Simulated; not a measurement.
Reactions of BFH6SiSn (`F[BH][SnH2][SiH3]`).

Computed with an electronic-structure code on PBE0-D4/def2-TZVP structures; ΔE is electronic, products minus reactants. CBS: MP2 limit from def2 TZ/QZ plus the TZ coupled-cluster correction, frozen cores. This one scheme is used for every species. DFT in def2-TZVPP. B3LYP here is the variant with VWN-RPA as its local correlation; programs differ in this. Elements past krypton have def2 core potentials. For Sn outer-core shells are correlated without core-valence functions, which leaves a few kJ/mol of doubt a bond. Each species was taken in one conformer, which may not be the lowest.

| reaction | ωB97M-V (kJ/mol) | B3LYP-D4 (kJ/mol) | PBE-D4 (kJ/mol) | CCSD(T)/CBS(def2) (kJ/mol) |
| --- | --- | --- | --- | --- |
| `F[BH][SnH2][SiH3]` + SiH₄ → `[SiH3][SnH2][SiH3]` + `BF` | -42 | -44 | -43 | -45 |
| `F[BH][SnH2][SiH3]` + `CCOCF` → `CCOBF` + `F[CH2][SnH2][SiH3]` | -163 | -165 | -155 | -165 |
| `F[BH][SnH2][SiH3]` + `OCN[SiH2]O` → `O[SiH2][SnH2][SiH3]` + `OCNBF` | -96 | -102 | -106 | -96 |
| `F[BH][SnH2][SiH3]` + `O[SiH2][SiH3]` → `FBO[SiH2][SiH3]` + `[SiH3][SnH3]` | -175 | -175 | -160 | -167 |
| `F[BH][SnH2][SiH3]` + `O[SiH2]OCF` → `O[SiH2]OBF` + `F[CH2][SnH2][SiH3]` | -177 | -179 | -167 | -180 |
| `F[BH][SnH2][SiH3]` + `ClBCCl` → `[SiH3][SnH2][CH2]Cl` + `FBBCl` | 44 | 41 | 46 | 38 |
| `F[BH][SnH2][SiH3]` + `C[SiH3]` → `CBF` + `[SiH3][SnH2][SiH3]` | -62 | -64 | -65 | -62 |
| `F[BH][SnH2][SiH3]` + `C[NH][AlH2]` → `C[NH][SnH2][SiH3]` + `F[BH][AlH2]` | 148 | 144 | 140 | 141 |
| `F[BH][SnH2][SiH3]` + CH₃SH → `[CH3][SnH2][SiH3]` + `FBS` | -133 | -132 | -131 | -135 |
| `F[BH][SnH2][SiH3]` + `BC(B)(C)F` → `[BH2][SnH2][BH]F` + `BC(C)(F)[SiH3]` | 57 | 51 | 64 | 52 |

Largest T1 diagnostic: 0.015, for `[BH2][SnH2][BH]F`.

Wall times of runs on species here (4 to 13 atoms): PBE-D4/def2-TZVPP single point (29 runs), 0.4 to 3.6 s each; B3LYP-D4/def2-TZVPP single point (29 runs), 0.45 to 6.5 s each; PBE0-D4/def2-TZVP relaxation (29 runs), 1.9 s to 2.8 min each; PBE0-D4/def2-TZVP vibrational analysis (20 runs), 2.1 s to 2.6 min each. They ran on 2 to 4 threads of various AMD EPYC, Arm Neoverse and Intel Xeon processors (where recorded). Some hosts were shared, so the times are rough. The program was a development build.
